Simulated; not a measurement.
Ionisation ladder of manganese, from Mn I to Mn V. Each ion is in the ground configuration listed by NIST, and IE = E(next ion) - E(this ion). Calculated with a radial shooting solver on a logarithmic mesh with Libxc functionals: scalar-relativistic Kohn-Sham, PBE, spin-polarised, spherical densities, point nucleus; open shells are filled with parallel spins first.

| species | configuration | IE, Delta-SCF (eV) | -e(HOMO) (eV) | HOMO | <r> HOMO (bohr) | IE, NIST (eV) | kind | error (eV) |
|---|---|---|---|---|---|---|---|---|
| Mn I | [Ar] 3d5 4s2 | 7.236 | 4.464 | 4s down | 3.28 | 7.434 | exp. | -0.199 |
| Mn II | [Ar] 3d5 4s1 | 16.299 | 12.617 | 4s up | 2.74 | 15.640 | exp. | +0.659 |
| Mn III | [Ar] 3d5 | 34.136 | 25.875 | 3d up | 1.13 | 33.67 | exp. | +0.468 |
| Mn IV | [Ar] 3d4 | 52.363 | 42.845 | 3d up | 1.03 | 51.2 | semi-emp. | +1.153 |
| Mn V | [Ar] 3d3 | 72.837 | 62.255 | 3d up | 0.961 | 72.4 | semi-emp. | +0.427 |

Reference values: NIST Atomic Spectra Database (exp. = measured, semi-emp. = semi-empirical, theory = theoretical value adopted there). Errors are taken from the NIST values before rounding. The ionisation energy per charge of the ion left behind rises most, in proportion, at Mn III ([Ar] 3d5), from 8.149 to 11.379 eV. Against the entries that are not theoretical the mean signed error is +1.2 % and the largest +4.2 %. Open shells are spherical and high-spin; term and fine-structure splittings are not resolved.

Cost: 6 timed runs behind this needed 0.12 to 2.5 s of wall time each (median 0.12 s), on one thread (processor not recorded).
